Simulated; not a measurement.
Input:

Input:
```yaml
crystal:
  periodic: [false, false, false]
  atoms:
    - {symbol: C, position_ang: [2.54387178, -0.12696763, -0.21923351]}
    - {symbol: C, position_ang: [1.22900230, 0.64106773, -0.27822856]}
    - {symbol: C, position_ang: [0.02564800, -0.27137205, -0.00079196]}
    - {symbol: C, position_ang: [-1.29494307, 0.49346937, -0.16981572]}
    - {symbol: C, position_ang: [-2.50145565, -0.42277896, -0.00481446]}
    - {symbol: O, position_ang: [0.11487750, -0.86036506, 1.27848038]}
    - {symbol: H, position_ang: [2.58587746, -0.86650344, -1.01545914]}
    - {symbol: H, position_ang: [2.63013861, -0.64663342, 0.73203510]}
    - {symbol: H, position_ang: [3.38854888, 0.54913675, -0.32809674]}
    - {symbol: H, position_ang: [1.10878457, 1.09755023, -1.26200936]}
    - {symbol: H, position_ang: [1.23956921, 1.44432586, 0.46484670]}
    - {symbol: H, position_ang: [0.04564665, -1.11970965, -0.69362240]}
    - {symbol: H, position_ang: [-1.33621700, 1.29270989, 0.57653428]}
    - {symbol: H, position_ang: [-1.31269621, 0.95729138, -1.15735122]}
    - {symbol: H, position_ang: [-2.44400547, -0.94790227, 0.94551645]}
    - {symbol: H, position_ang: [-3.42532353, 0.14988884, -0.03434809]}
    - {symbol: H, position_ang: [-2.52586484, -1.16280846, -0.80118342]}
    - {symbol: H, position_ang: [0.10045908, -0.15398527, 1.93522010]}
basis:
  gaussian:
    orbitals: def2-TZVP
hamiltonian:
  xc: b3lyp
  dispersion: d3bj
relax: {f_tol: 0.002, max_steps: 150}
```

Problem. What final total energy does it print?

Solution. -273.12027 Eh (B3LYP-D3(BJ)/def2-TZVP). The basis has 258 functions.
